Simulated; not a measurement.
Th, 90 electrons, occupied as [Rn] 6d2 7s2.

All-electron calculation, Dirac Kohn-Sham, PBE, spin-unpolarised, spherical densities, point nucleus; open shells fill j = l - 1/2 first. Program: a radial shooting solver on a logarithmic mesh with Libxc functionals.

Energy parts (hartree):
| part | energy |
|---|---|
| total | -26536.5452 |
| kinetic | 32189.5396 |
| electron-nucleus | -68196.9173 |
| Hartree | 9930.3852 |
| exchange-correlation | -459.5528 |

Orbitals (lengths in bohr, moments of r in powers of bohr; r(max) is where P^2 peaks; r(90%) holds 90 % of the orbital's charge):
| orbital | occ. | eigenvalue (hartree) | <r^2> | r(90%) | r(max) | <1/r> | small-component weight |
|---|---|---|---|---|---|---|---|
| 1s1/2 | 2 | -4035.685 | 0.0002780 | 0.0260 | 0.008434 | 118.3 | 1.21e-01 |
| 2s1/2 | 2 | -747.4831 | 0.004113 | 0.0923 | 0.05016 | 29.75 | 2.84e-02 |
| 2p1/2 | 2 | -720.0758 | 0.002849 | 0.0801 | 0.03601 | 29.64 | 2.85e-02 |
| 2p3/2 | 4 | -593.8460 | 0.004017 | 0.0933 | 0.04469 | 22.21 | 2.43e-02 |
| 3s1/2 | 2 | -187.2825 | 0.02660 | 0.224 | 0.1414 | 10.84 | 9.73e-03 |
| 3p1/2 | 2 | -174.8755 | 0.02397 | 0.216 | 0.1311 | 10.74 | 9.67e-03 |
| 3p3/2 | 4 | -145.9623 | 0.03013 | 0.241 | 0.1484 | 8.775 | 8.44e-03 |
| 3d3/2 | 4 | -126.2330 | 0.02268 | 0.216 | 0.1144 | 8.678 | 8.33e-03 |
| 3d5/2 | 6 | -120.3039 | 0.02432 | 0.223 | 0.1190 | 8.274 | 8.02e-03 |
| 4s1/2 | 2 | -47.06757 | 0.1241 | 0.475 | 0.3154 | 4.639 | 3.49e-03 |
| 4p1/2 | 2 | -41.52428 | 0.1243 | 0.479 | 0.3116 | 4.525 | 3.39e-03 |
| 4p3/2 | 4 | -34.07292 | 0.1525 | 0.530 | 0.3455 | 3.850 | 2.92e-03 |
| 4d3/2 | 4 | -25.21956 | 0.1530 | 0.540 | 0.3337 | 3.667 | 2.71e-03 |
| 4d5/2 | 6 | -23.84228 | 0.1621 | 0.556 | 0.3436 | 3.526 | 2.59e-03 |
| 4f5/2 | 6 | -12.23127 | 0.1589 | 0.572 | 0.2942 | 3.248 | 2.25e-03 |
| 4f7/2 | 8 | -11.88018 | 0.1635 | 0.580 | 0.2986 | 3.195 | 2.20e-03 |
| 5s1/2 | 2 | -10.34929 | 0.5446 | 0.986 | 0.6608 | 2.037 | 1.09e-03 |
| 5p1/2 | 2 | -8.24238 | 0.5964 | 1.04 | 0.6821 | 1.924 | 9.98e-04 |
| 5p3/2 | 4 | -6.53603 | 0.7323 | 1.15 | 0.7538 | 1.677 | 8.41e-04 |
| 5d3/2 | 4 | -3.46088 | 0.9482 | 1.33 | 0.8216 | 1.452 | 6.56e-04 |
| 5d5/2 | 6 | -3.20984 | 1.008 | 1.37 | 0.8455 | 1.401 | 6.21e-04 |
| 6s1/2 | 2 | -1.66720 | 2.642 | 2.18 | 1.415 | 0.8637 | 2.67e-04 |
| 6p1/2 | 2 | -1.06173 | 3.329 | 2.47 | 1.548 | 0.7637 | 2.13e-04 |
| 6p3/2 | 4 | -0.77491 | 4.274 | 2.81 | 1.735 | 0.6625 | 1.67e-04 |
| 7s1/2 | 2 | -0.15921 | 18.88 | 5.96 | 3.541 | 0.3079 | 3.70e-05 |
| 6d3/2 | 2 | -0.11969 | 11.22 | 4.79 | 2.379 | 0.4206 | 6.74e-05 |
| 6d5/2 | 0 | -0.10096 | 12.63 | 5.10 | 2.492 | 0.3972 | 6.01e-05 |

The highest occupied level is 6d3/2 at -3.257 eV. Summed over all electrons, <r^2> = 109.7 bohr^2, which gives a Langevin (diamagnetic) susceptibility term of -86.9 x 10^-6 cm^3/mol. The density falls to 0.001 e/bohr^3 at r = 5.45 bohr. For comparison, the ionisation energy in NIST's Atomic Spectra Database is 6.307 eV (measured). In exact Kohn-Sham theory the highest level is minus the ionisation energy, but local and semilocal functionals leave it too shallow, through self-interaction and a potential that decays too fast; potentials with the right tail come closer.

Beside tabulated values, note that spin-unpolarised runs miss the spin-polarisation part of the exchange energy of open shells.

Time and hardware: the run behind this took 0.2 s (wall time) on one thread (processor not recorded).
